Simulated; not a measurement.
A set of 12 reactions (ligand exchange), with CCSD(T)/CBS values in kJ/mol:

```csv
reaction,ΔE
`FB[SiH2][SiH3]` + `C[NH][GeH3]` → `C[N]([GeH3])BF` + `[SiH3][SiH3]`,-170.3
`[AlH2][CH2][GeH3]` + `CB(N)F` → `CB(F)[NH][AlH2]` + `[CH3][GeH3]`,-87.1
`ClC[SiH2][GaH2]` + H₂S → `S[SiH2]CCl` + `[GaH3]`,-30.3
`FB[SiH2][SiH3]` + `COB(O)F` → `COB(F)O[SiH3]` + `FB[SiH3]`,-80.8
`C[O][SnH]([F])[Cl]` + `CCNC` → `CC[N](C)[SnH]([F])[Cl]` + CH₃OH,14.0
`CC(C)B(F)F` + H–F → `FB(F)F` + `CCC`,-131.6
`ClC[SiH2][GaH2]` + H₂Se → `ClC[SiH2][SeH]` + `[GaH3]`,-36.9
`[SiH3]/N=C\S` + `O[AsH2]` → `O[AsH][SiH3]` + `N=CS`,14.2
`[NH2][Zn][O]CF` + CH₃OH → `C[O][Zn][NH2]` + `OCF`,24.9
`BC(C)CO` + `CNCN` → `BN(C)CN` + `CCCO`,-155.9
`NB(S)S` + CH₃OH → `COB(N)S` + H₂S,-51.8
`[SiH3][O][Cd][Br]` + `OB1N[SiH2]1` → `[SiH3]OB1N[SiH2]1` + `[OH][Cd][Br]`,8.5
```

Gas-phase electronic energies from the program, PBE0-D4/def2-TZVP geometries. CCSD(T)/CBS adds triple-zeta CCSD(T) − MP2 to the extrapolated MP2 energy (def2 sets, frozen cores). This one scheme is used for every species. Functionals use def2-TZVPP. B3LYP here is the variant with VWN-RPA as its local correlation; programs differ in this. Elements past krypton have def2 core potentials. For As, Br, Cd, Ga, Ge, Se, Sn outer-core shells are correlated without core-valence functions, which leaves a few kJ/mol of doubt a bond. Scalar relativity is left out up to krypton. One conformer a species, not always the lowest. Close contacts that the SMILES don't draw, and that count in the energies: Al···F 2.01 Å in `CB(F)[NH][AlH2]`; Ga···Cl 2.76 Å in `ClC[SiH2][GaH2]`; O···B 1.76 Å in `BC(C)CO`.

Task: Give the mean, mean absolute and largest difference (level minus CCSD(T)/CBS, kJ/mol) for: r2SCAN-D4, ωB97X-V, B2PLYP, r2SCAN, PBE0, B3LYP, HF/def2-TZVPP, MP2/def2-TZVPP, SCS-MP2/def2-TZVPP, CCSD(T)/def2-TZVPP, HF/def2-QZVPP, HF/CBS(def2), MP2/CBS(def2), CCSD/CBS(def2). (Best estimate.)

Result: The calculation gave: 
| level | mean | mean absolute | largest |
| --- | --- | --- | --- |
| r2SCAN-D4 | 0.7 | 3.2 | -9.7 |
| ωB97X-V | 0.5 | 3.2 | 8.1 |
| B2PLYP | -2.0 | 5.4 | -13.4 |
| r2SCAN | 0.7 | 3.5 | -11.2 |
| PBE0 | 3.5 | 6.5 | 19.2 |
| B3LYP | -1.5 | 6.4 | 18.6 |
| HF/def2-TZVPP | -7.5 | 16.4 | -32.7 |
| MP2/def2-TZVPP | -2.1 | 4.3 | -9.3 |
| SCS-MP2/def2-TZVPP | -2.9 | 5.3 | -11.9 |
| CCSD(T)/def2-TZVPP | -0.1 | 1.9 | -5.2 |
| HF/def2-QZVPP | -8.2 | 17.0 | -33.4 |
| HF/CBS(def2) | -8.3 | 17.1 | -33.4 |
| MP2/CBS(def2) | -2.0 | 3.9 | -8.4 |
| CCSD/CBS(def2) | -1.0 | 1.9 | -3.8 |

The largest T1 diagnostic in the set is 0.016, for `C[O][Zn][NH2]` (customary mark 0.02).

CCSD(T)/CBS is a level of theory with its own doubt, and the functionals carry their triple-zeta basis error, so these figures describe this set and don't rank the functionals.

Wall-clock times of runs on species here (2 to 16 atoms): PBE0-D4/def2-TZVPP single point (42 runs), 0.15 to 6.5 s each on 2 to 4 threads, plus one NVIDIA H100 GPU for one of the runs; wB97X-V/def2-TZVPP single point (42 runs), 0.4 to 14 s each on 2 to 4 threads, plus one NVIDIA H100 GPU for one of the runs; PBE0-D4/def2-TZVP relaxation (42 runs), 0.6 s to 2 min each on 2 to 4 threads, plus one NVIDIA H100 GPU for 2 of the runs; PBE0-D4/def2-TZVP vibrational analysis (37 runs), 1.2 s to 3.4 min each on 2 to 4 threads, plus one NVIDIA H100 GPU for 2 of the runs. They ran on various AMD EPYC, Arm Neoverse and Intel Xeon processors (where recorded). Some hosts and some GPUs were shared, and the program was a development build.
